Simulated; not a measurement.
Question: Calculated with a radial shooting solver on a logarithmic mesh with Libxc functionals: scalar-relativistic Kohn-Sham, LDA (Slater exchange, Perdew-Wang correlation), spin-unpolarised, spherical densities, finite nucleus; Fermi nuclear charge, rms radius of each element as measured or else 0.836 A^(1/3) + 0.57 fm. Response by self-consistent Sternheimer equations with the Hartree and adiabatic LDA kernel, the relativistic mass of each level held fixed and spin-orbit coupling left out. For heavy and open-shell atoms this level of theory can miss by tens of per cent. Estimate the static dipole polarisabilities of Pm7+ ([Kr] 4d10 4f3 5s2 5p3) and Pr5+ ([Xe]) and the C6 coefficients of the three pairs.

Answer: alpha = 2.968 and 4.551 bohr^3; C6 = 10.85 (Pm7+-Pm7+), 15.73 (Pm7+-Pr5+), 22.93 (Pr5+-Pr5+) hartree bohr^6.

Run times: of two timed runs behind this, the shorter took 0.51 s of wall time and the longer 0.58 s, on one thread (processor not recorded).
